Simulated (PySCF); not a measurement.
# Structure from NMR data

The spectra below were simulated for a compound C$_{4}$HF$_{9}$O.

¹H NMR (300 MHz, computed): δ 3.02 (br s, 1H).

¹³C{¹H} NMR (computed): δ 129.7 (3C), 79.2.

Theoretical values (PySCF 2.14.0 with density-fitted response routines): shieldings: GIAO PBE0/pcSseg-1, geometry: GFN2-xTB. No solvent, non-relativistic, single conformer, one averaged value for each set of equivalent atoms.

Shifts are taken against calculated references (same method and geometry level): ¹H, ¹³C against TMS.

**Question.** Deduce the structure.

**Answer.** 
- Rings plus π bonds: 0.
- 2 carbon signals for 4 carbons: some carbons are equivalent by symmetry or fast rotation.
- Carbon types of the structure: 4 × C, leaving 1 H on heteroatoms.
- δC 129.7: CF3 carbon; 3 electronegative neighbours deshield it.
- δC 79.2: fully substituted sp3 carbon bonded to O; the inductive effect lowers its shielding.
- δH 3.02: hydrogen on an alcohol oxygen; exchangeable, gas-phase position.

Structure: `FC(C(O)(C(F)(F)F)C(F)(F)F)(F)F`.

The data come from this structure; uniqueness wasn't tested.

OH and NH positions are those of a molecule without intermolecular hydrogen bonds; in solution they move with solvent, concentration and temperature, and exchange usually removes their couplings. Splittings by ¹⁹F in the carbon and heteronuclear signals aren't shown, as no couplings were computed. Shifts are as computed. Against solution values, carbons near 30 ppm lie about +3 ppm off and those near 130 ppm about +5 ppm. Of 1211 compounds with measured shifts, 218 miss one by over three times the rms of a fit or turn the order of signals round; such compounds aren't used in these exercises.

Timing: the PBE0/pcSseg-1 NMR shielding run behind this (15 atoms in its input) took 56 s of wall time on one thread (processor not recorded).
